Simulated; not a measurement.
A set of 12 reactions (ligand exchange), with CCSD(T)/CBS values in kJ/mol:

```
                                                       reaction      ΔE
`C[SiH2][GaH][NH2]` + `[AsH3]` → `[NH2][GaH][AsH2]` + `C[SiH3]`   -47.5
       `[SiH3][Si]1(P)CC1` + `OCS` → `OCSP` + `[SiH3][SiH]1CC1`     8.3
 `C[BH][Al]([OH])[InH2]` + H–F → `[F][InH2]` + `C[BH][AlH][OH]`   -33.2
        `C[O][In]([SH])[Cl]` + H₂S → `C[O][In]([SH])[SH]` + HCl    25.1
          `[SiH3][Si]1(P)CC1` + NH₃ → `N[Si]1([SiH3])CC1` + PH₃   -10.8
     `C[SiH2]C(F)(F)Cl` + `B[SeH]` → `B[Se][SiH2]C` + `FC(F)Cl`   -79.7
 `C[SiH2][Se][SiH3]` + `CC=N` → `C/C=N\[SiH2]C` + `[SiH3][SeH]`    38.8
                      `CO[SiH](C)N` + NH₃ → `CO[SiH](N)N` + CH₄   -73.4
                      `CO[SiH](C)N` + H–F → `CO[SiH](N)F` + CH₄  -163.2
`CO[SiH](C)N` + `O[Si](O)(O)O` → `CO[SiH](C)O[Si](O)(O)O` + NH₃   -71.5
                    `CO[SiH](F)Cl` + H₂S → `CO[SiH](S)Cl` + H–F    92.7
`C[BH][Al]([OH])[InH2]` + H–F → `C[BH][Al]([OH])[F]` + `[InH3]`  -149.0
```

Gas-phase electronic energies from the program, PBE0-D4/def2-TZVP geometries. CCSD(T)/CBS is the MP2 limit (def2-TZVPP, def2-QZVPP) plus CCSD(T) − MP2 in def2-TZVPP, frozen cores. This one scheme is used for every species. DFT in def2-TZVPP. B3LYP here is the variant with VWN-RPA as its local correlation; programs differ in this. def2 core potentials past Kr. For As, Ga, In, Se outer-core shells are correlated without core-valence functions, which leaves a few kJ/mol of doubt a bond. Scalar relativity is left out up to krypton. One conformer a species, not always the lowest.

Question: Give the mean, mean absolute and largest difference (level minus CCSD(T)/CBS, kJ/mol) for: PBE0-D4, B3LYP-D4, B2PLYP, PBE, r2SCAN, B3LYP, HF/def2-TZVPP, SCS-MP2/def2-TZVPP, CCSD/def2-TZVPP, CCSD(T)/def2-TZVPP, HF/def2-QZVPP, MP2/def2-QZVPP, SCS-MP2/def2-QZVPP, MP2/CBS(def2). (An estimate is asked.)

Answer: the program gave:
| level | mean | mean absolute | largest |
| --- | --- | --- | --- |
| PBE0-D4 | 2.7 | 4.6 | 9.3 |
| B3LYP-D4 | -2.4 | 4.9 | -8.1 |
| B2PLYP | -3.2 | 6.3 | -12.1 |
| PBE | 3.5 | 5.7 | 12.7 |
| r2SCAN | -1.5 | 4.2 | -8.4 |
| B3LYP | -3.0 | 8.3 | 14.2 |
| HF/def2-TZVPP | -8.3 | 15.7 | 28.5 |
| SCS-MP2/def2-TZVPP | -3.0 | 4.3 | -10.5 |
| CCSD/def2-TZVPP | -0.8 | 3.4 | 8.6 |
| CCSD(T)/def2-TZVPP | 0.1 | 1.9 | -4.1 |
| HF/def2-QZVPP | -8.9 | 16.9 | 31.1 |
| MP2/def2-QZVPP | -1.9 | 2.5 | -7.5 |
| SCS-MP2/def2-QZVPP | -3.2 | 4.3 | -9.4 |
| MP2/CBS(def2) | -1.8 | 2.9 | -7.7 |

The largest T1 diagnostic in the set is 0.016, for `[F][InH2]` (customary mark 0.02).

CCSD(T)/CBS is a level of theory with its own doubt, and the functionals carry their triple-zeta basis error, so these figures describe this set and don't rank the functionals.

Wall-clock times of runs on species here (2 to 19 atoms): PBE0-D4/def2-TZVPP single point (37 runs), 0.15 to 15 s each on 2 to 6 threads, plus one NVIDIA H100 GPU for 2 of the runs; CCSD(T)/def2-QZVPP single point (11 runs), 0.75 s to 3.2 min each on 2 threads, plus one NVIDIA H100 GPU for one of the runs; CCSD(T)/def2-TZVPP single point (37 runs), 0.25 s to 16 min each on 2 to 6 threads, plus one NVIDIA H100 GPU for 4 of the runs; PBE0-D4/def2-TZVP vibrational analysis (33 runs), 1.2 s to 4.8 min each on 2 to 4 threads, plus one NVIDIA H100 GPU for one of the runs. They ran on various AMD EPYC, Arm Neoverse and Intel Xeon processors (where recorded). Some hosts and some GPUs were shared with other jobs. The program was a development build.
